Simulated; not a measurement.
Isoelectronic series with 34 electrons, all held in the configuration [Ar] 3d10 4s2 4p4, which need not be the ground one along the series. Calculated with a radial shooting solver on a logarithmic mesh with Libxc functionals: scalar-relativistic Kohn-Sham, PBE, spin-polarised, spherical densities, finite nucleus; open shells are filled with parallel spins first (spin-orbit coupling, left out, can overturn this in heavy ions); Fermi nuclear charge, rms radius of each element as measured or else 0.836 A^(1/3) + 0.57 fm. Total energies (hartree) and orbital eigenvalues (hartree):

ion    E (hartree)    4p down      4p up    4s down      4s up
Se     -2429.97348   -0.20597   -0.26155   -0.60101   -0.65803
Ru10+  -4500.56924   -7.74042   -7.87522   -8.97656   -9.11255
In15+  -5798.87131  -14.12630  -14.29429  -15.85570  -16.02532
Xe20+  -7278.13840  -22.17967  -22.37999  -24.48440  -24.68670
Pr25+   -8943.9166  -31.90201  -32.13434  -34.89389  -35.12844
Gd30+  -10802.7623  -43.30760  -43.57185  -47.13458  -47.40121
Tm35+  -12862.5786  -56.41840  -56.71466  -61.27362  -61.57230
W40+   -15132.5360  -71.26225  -71.59071  -77.39444  -77.72518
Au45+  -17623.7048  -87.87200  -88.23294  -95.60022  -95.96305
Po50+  -20349.0626  -106.2854  -106.6792  -116.0160  -116.4110
Pu60+  -26568.2933  -148.6980  -149.1589  -164.1260  -164.5847
Es65+  -30106.2196  -172.7968  -173.2922  -192.2531  -192.7430

Estimate the row of Ac55+.

Answer. E (hartree) -23324.4402; 4p down -126.5449; 4p up -126.9720; 4s down -138.7961; 4s up -139.2230.

Time and hardware: 13 timed runs behind this took 0.16 to 0.19 s of wall time each (median 0.17 s), on one thread (processor not recorded).
